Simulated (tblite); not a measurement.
C3H12Si4.
Numbering: `[CH3:1]/[CH:2]=[CH:3]\[SiH:4]1[SiH2:5][SiH2:6][SiH2:7]1` (hydrogens: H8, H9, H10 on C1; H11 on C2; H12 on C3; H13 on Si4; H14, H15 on Si5; H16, H17 on Si6; H18, H19 on Si7)

Structure optimised with GFN2-xTB, isolated species.

Some entries are withheld. Bonds in one row agree within 0.01 Å.

| coordinate | value |
| --- | --- |
| C1–C2 | ? |
| C2=C3 | ? |
| C3–Si4 | ? |
| Si4–Si5, Si4–Si7 | ? |
| Si5–Si6, Si6–Si7 | 2.355 Å |
| C1–H8, C1–H9, C1–H10 | 1.089 Å |
| C2–H11 | 1.086 Å |
| C3–H12 | 1.084 Å |
| Si4–H13 | 1.478 Å |
| Si5–H14, Si7–H19 | 1.470 Å |
| Si5–H15, Si7–H18 | 1.470 Å |
| Si6–H16 | 1.469 Å |
| Si6–H17 | 1.471 Å |
| C1–C2–C3 | 126.4° |
| C2–C3–Si4 | ? |
| C3–Si4–Si5 | 116.9° |
| Si5–Si4–Si7 | ? |
| Si4–Si5–Si6 | ? |
| Si5–Si6–Si7 | 90.6° |

Problem. Fill in the missing values.

Solution. 
- C1–C2 = 1.491 Å, drawn single (allylic carbon to alkene CH carbon); equal to the sum of covalent radii, 1.49 Å.
- C2=C3 = 1.327 Å, drawn double (both ends alkene CH carbon); 0.13 Å below the sum of covalent radii, 1.46 Å.
- C3–Si4 = 1.883 Å, drawn single (alkene CH carbon to SiH silicon); 0.04 Å above the sum of covalent radii, 1.84 Å.
- Si4–Si5, Si4–Si7 = 2.369 Å, drawn single (SiH silicon to SiH2 silicon); 0.15 Å above the sum of covalent radii, 2.22 Å.
- C2–C3–Si4 = 126.9°, at the alkene CH carbon; the outer atoms are 2.883 Å apart.
- Si5–Si4–Si7 = 89.9°, at the SiH silicon, inside a 4-membered ring; the outer atoms are 3.349 Å apart.
- Si4–Si5–Si6 = 89.7°, at the SiH2 silicon, inside a 4-membered ring; the outer atoms are 3.331 Å apart.

Radii are Cordero's, carbon taken as 0.76, 0.73 or 0.69 Å for four, three, and two or fewer neighbours.

Its GFN2-xTB frequencies are all real (lowest 49 cm⁻¹). The numbers are those of one conformer (C2–C3–Si4–Si5 -53°). 3 starts were optimised and ended at 0.00, 1.42 and 1.52 kcal/mol (GFN2-xTB); the lowest of these is shown.

The numbers are calculated, not measured.

Wall time of the runs with 19 atoms in the input: GFN2-xTB harmonic vibrations run, 1.1 s; GFN2-xTB geometry optimisation, 1.4 s. They ran on one thread of Arm Neoverse V1. Each time covers all that its run computed. The hosts were shared with other jobs.
